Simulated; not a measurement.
`N#[C][GeH2][SH]` + acetonitrile → `N#CCC#N` + `[SH][GeH3]` at 400 K and 1 bar (formal exchange of groups at a C–Ge bond).

Isolated molecules relaxed with PBE0-D4/def2-TZVP; ΔE leaves out vibrations. CCSD(T)/CBS is the MP2 limit (def2-TZVPP, def2-QZVPP) plus CCSD(T) − MP2 in def2-TZVPP, frozen cores. This one scheme is used for every species. For Ge outer-core shells are correlated without core-valence functions, which leaves a few kJ/mol of doubt a bond. Scalar relativity is left out up to krypton. One conformer a species, not always the lowest.

```csv
species,CCSD(T)/CBS energy (Eh),H − E (kJ/mol),S (J/(mol·K))
`N#[C][GeH2][SH]`,-2568.44773,116.9,362.9
`CC#N`,-132.59492,136.8,258.6
`N#CCC#N`,-224.71425,141.0,311.8
`[SH][GeH3]`,-2476.30083,106.6,308.1
```

H − E and S are ideal-gas, rigid-rotor, harmonic terms from PBE0-D4/def2-TZVP, for one conformer and one mirror image of each species. 1 Eh = 2625.50 kJ/mol, R = 8.31446 J/(mol·K).

By hand: ΔE, ΔH, ΔS and ΔG.

ΔE = (-224.71425) + (-2476.30083) − (-2568.44773) − (-132.59492) = 0.02757 Eh = 72.4 kJ/mol. Δ(H − E) = 141.0 + 106.6 − 116.9 − 136.8 = -6.1, so ΔH = 66.3 kJ/mol. ΔS = 311.8 + 308.1 − 362.9 − 258.6 = -1.6 J/(mol·K). ΔG = 66.3 − 400 × (-1.6)/1000 = 66.9 kJ/mol.

By hand: the equilibrium constant, and the temperature at which ΔG would vanish if ΔH and ΔS stayed fixed.

log₁₀ K = −ΔG/(RT ln 10) = -8.7. ΔH and −TΔS have one sign here, so there is no such temperature. One of them is within its doubt of zero, so this could turn.

The number of gas molecules stays the same, so ΔS is small and ΔH decides. A doubt of 5 kJ/mol in ΔE shifts log₁₀ K by 0.7 here. Other conformers and mirror images would add mixing entropy, several J/(mol·K) or more a flexible species. These are equilibria of isolated gas molecules and say nothing of rates. Largest T1 diagnostic: 0.014 (customary marks: 0.02 for closed shells, 0.045 for open ones).

Wall-clock times of runs on species here (6 to 7 atoms): PBE0-D4/def2-TZVPP single point (4 runs), 0.55 to 1.9 s each; PBE0-D4/def2-TZVP relaxation (4 runs), 2.1 to 15 s each; CCSD(T)/def2-TZVPP single point (4 runs), 3.1 to 30 s each; PBE0-D4/def2-TZVP vibrational analysis (4 runs), 12 to 61 s each. They ran on 2 to 4 threads of various Arm Neoverse and Intel Xeon processors (where recorded). Some hosts were shared, so the times are rough. The program was a development build.
